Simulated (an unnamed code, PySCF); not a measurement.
Al(Cl)(OH)2(OH2) (AlClH₄O₃), SMILES O.[Cl][Al]([OH])[OH] (of its parts, which are bonded in the computed structure), neutral, multiplicity 1. Atoms are numbered in the order given.

```xyz
9

Al    -0.1921    -0.2306     0.0000
Cl     1.8872     0.2123     0.0000
O     -0.9046    -0.7306     1.4885
H     -0.4693    -1.2547     2.1644
O     -0.9046    -0.7306    -1.4885
H     -0.4693    -1.2547    -2.1644
O     -1.3054     1.3852     0.0000
H     -1.8651     1.2526     0.7871
H     -1.8651     1.2526    -0.7871
```

Geometry: B3LYP-D3(BJ)/def2-SVP. The structure was generated by enumeration; whether it is a known compound was not checked. The values are those of a single conformer.

Vertical ionisation energy (IE) and electron affinity (EA) in eV. Rows of orbital energies are one-electron estimates. Where ΔSCF, EOM or ADC give a negative EA the extra electron is unbound and the value depends on the basis.

```
level                                                                  IE     EA
-------------------------------------------------------------------  ----  -----
−ε(HOMO), −ε(LUMO), B3LYP/def2-TZVP (PySCF)                          8.00   0.61
−ε(HOMO), −ε(LUMO), PBE/def2-TZVP (PySCF)                            6.68   1.14
ΔSCF, PBE0/def2-SVPD (unnamed code), final states of multiplicity 2 and 2   [?]    [?]
ΔSCF, PBE/def2-SVPD (unnamed code), final states of multiplicity 2 and 2   9.94  -0.23
```

Task: Complete the blanks. (Estimate from the structure and the level; the computed values follow.)

Result: 
- ΔSCF, PBE0/def2-SVPD (unnamed code), final states of multiplicity 2 and 2, IE: 10.55
- ΔSCF, PBE0/def2-SVPD (unnamed code), final states of multiplicity 2 and 2, EA: -0.44

Task: What vertical singlet–triplet gap does ΔSCF give with PBE0/def2-SVPD (unnamed code) and with PBE/def2-SVPD (unnamed code)? (The exact figures need the calculation; the answer reports its results.)

Result: 6.64 and 5.79 eV (triplet above singlet where positive).
